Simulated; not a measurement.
The numbers below are computed, except where a source is named.
Question: Ac4+, configuration [Hg] 6p5. Level of theory: scalar-relativistic Kohn-Sham, PBE, spin-polarised, spherical densities, finite nucleus; open shells are filled with parallel spins first (spin-orbit coupling, left out, can overturn this in heavy ions); Fermi nuclear charge, rms radius 5.6697 fm (a radial shooting solver on a logarithmic mesh with Libxc functionals). Some entries of the table are withheld. Estimate them.

| orbital | occ. | eigenvalue (eV) | <1/r> (bohr^-1) | r(max) (bohr) |
|---|---|---|---|---|
| 1s up | 1 | -107025.3 | 115.7 | 0.008618 |
| 1s down | 1 | -107025.3 | 115.7 | 0.008618 |
| 2s up | 1 | -19789.25 | 27.25 | 0.05080 |
| 2s down | 1 | -19789.23 | 27.25 | 0.05080 |
| 2p up | 3 | -16634.32 | 23.16 | 0.04303 |
| 2p down | 3 | -16634.29 | 23.16 | 0.04303 |
| 3s up | 1 | -4961.803 | 10.07 | 0.1435 |
| 3s down | 1 | -4961.779 | 10.07 | 0.1435 |
| 3p up | 3 | -4077.707 | 8.909 | 0.1455 |
| 3p down | 3 | -4077.680 | 8.909 | 0.1455 |
| 3d up | 5 | -3268.756 | 8.297 | 0.1188 |
| 3d down | 5 | -3268.731 | 8.297 | 0.1188 |
| 4s up | 1 | -1259.456 | 4.380 | 0.3204 |
| 4s down | 1 | -1259.417 | 4.380 | 0.3204 |
| 4p up | 3 | -970.1084 | 3.884 | 0.3409 |
| 4p down | 3 | -970.0672 | 3.884 | 0.3409 |
| 4d up | 5 | -664.7524 | 3.507 | 0.3445 |
| 4d down | 5 | -664.7067 | 3.507 | 0.3445 |
| 4f up | 7 | -336.2482 | 3.154 | 0.3020 |
| 4f down | 7 | -336.1994 | 3.154 | 0.3020 |
| 5s up | 1 | -297.6950 | 1.943 | 0.6740 |
| 5s down | 1 | -297.5910 | 1.943 | 0.6741 |
| 5p up | 3 | -210.3142 | 1.680 | 0.7483 |
| 5p down | 3 | -210.2142 | 1.680 | 0.7484 |
| 5d up | 5 | (1) | 1.375 | (2) |
| 5d down | 5 | (3) | 1.376 | (4) |
| 6s up | 1 | -74.5119 | 0.8341 | (5) |
| 6s down | 1 | -73.7621 | 0.8370 | (6) |
| 6p up | 3 | -52.9044 | 0.6880 | 1.713 |
| 6p down | 2 | -52.0614 | 0.6878 | 1.710 |

Answer: 
(1) 5d up eigenvalue (eV): -115.1579
(2) 5d up r(max) (bohr): 0.8560
(3) 5d down eigenvalue (eV): -114.9906
(4) 5d down r(max) (bohr): 0.8559
(5) 6s up r(max) (bohr): 1.454
(6) 6s down r(max) (bohr): 1.450

Time and hardware: the run behind this took 0.32 s on one thread (processor not recorded).
